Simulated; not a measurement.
Results of a calculation; reference values are marked as such.
Species: Se. Configuration: [Ar] 3d10 4s2 4p4 (the NIST ground configuration). Code: a radial shooting solver on a logarithmic mesh with Libxc functionals. Model: scalar-relativistic Kohn-Sham, PBE, spin-polarised, spherical densities, point nucleus; open shells are filled with parallel spins first.

Radial electron density D(r) = 4 pi r^2 rho(r):

```
   r/bohr * D(r) (the largest magnitude, 48.6, reaches the edge; | marks zero)
 0.003372 |   *
 0.004425 |     *
 0.005809 |         *
 0.007625 |              *
  0.01001 |                    *
  0.01324 |                            *
  0.01738 |                                     *
  0.02281 |                                           *
  0.02995 |                                               *
  0.03931 |                                             *
  0.05159 |                                        *
  0.06826 |                                      *
   0.0896 |                                            *
   0.1176 |                                                     *
   0.1544 |                                                      *
   0.2026 |                                          *
   0.2681 |                              *
   0.3519 |                               *
   0.4619 |                                    *
   0.6063 |                              *
   0.7958 |                *
    1.053 |       *
    1.382 |    *
    1.814 |   *
    2.381 |  *
    3.126 |*
    4.136 *
    5.428 *
    7.125 *
```

D(r) has 3 maxima, at r = 0.0309, 0.138, 0.469 bohr, and minima at 0.0645, 0.297 bohr, inside which lie 2.08, 10.99 electrons.

The calculation behind this took 0.26 s of wall time on one thread (processor not recorded).
